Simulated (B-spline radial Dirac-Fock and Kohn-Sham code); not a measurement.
**Compton profile of At⁴³⁺**

System: astatine as At⁴³⁺, [Kr] 4d6.

Input file task.json (cfg lists n, l and occupation; rrms is the nuclear radius in fm):

```json
{"items": [{
  "Z": 85,
  "q": 43,
  "cfg": [[1, 0, 2], [2, 0, 2], [2, 1, 6], [3, 0, 2], [3, 1, 6], [3, 2, 10], [4, 0, 2], [4, 1, 6], [4, 2, 6]],
  "A": 210,
  "rrms": 5.5391,
  "do": ["scatter"],
  "s": [0.0, 0.05, 0.1, 0.15, 0.2, 0.25, 0.3, 0.35, 0.4, 0.45, 0.5, 0.6, 0.7, 0.8, 0.9, 1.0, 1.1, 1.2, 1.4, 1.6, 1.8, 2.0, 2.5, 3.0, 3.5, 4.0, 5.0, 6.0],
  "pz": [0, 0.1, 0.14, 0.2, 0.28, 0.4, 0.56, 0.79, 1.1, 1.6, 2.2, 3.1, 4.4, 6.2, 8.7, 12.0, 17.0, 24.0, 34.0, 48.0, 68.0],
  "hv_scatter": [8047.8, 10000, 20000, 30000, 50000, 100000, 200000, 500000]
}]}
```

Command: `python xray_run.py task.json out`

Method: the impulse approximation on Dirac-Fock orbitals of the configuration average with a finite nucleus. Computed with a radial finite-basis atomic code. pz is in atomic units of momentum; subshell profiles are per electron, for a selection of subshells; open shells are spread over both j values by their weights.

```tsv
pz	J total	J 3d5/2	J 4p3/2	J 4d5/2
3.1	1.641	0.0273	0.0683	0.0569
4.4	1.449	0.0272	0.0522	0.0534
6.2	1.149	0.0270	0.0266	0.0415
8.7	0.8122	0.0257	0.00910	0.0197
12	0.5583	0.0219	0.00725	0.00519
17	0.3391	0.0136	0.00349	0.00322
24	0.1737	0.00525	0.000623	0.00200
34	0.07642	0.00112	0.000483	0.000487
48	0.03035	0.000141	0.000219	6.22e-05
68	0.01137	1.14e-05	4.71e-05	4.92e-06
```

Problem. What is the peak value J(0), and which subshell contributes most to it?

Solution. J(0) = 1.840. The 4p3/2 subshell gives the largest part, 17 %.

Mean momentum ⟨p⟩ by subshell (a.u.): 1s1/2 96.3, 2s1/2 34.3, 2p1/2 44.8, 2p3/2 37.7, 3s1/2 17.4, 3p1/2 20.7, 3p3/2 18.7, 3d3/2 22.3, 3d5/2 21.6, 4s1/2 10.3, 4p1/2 11.6, 4p3/2 10.8, 4d3/2 12.2, 4d5/2 12.0.
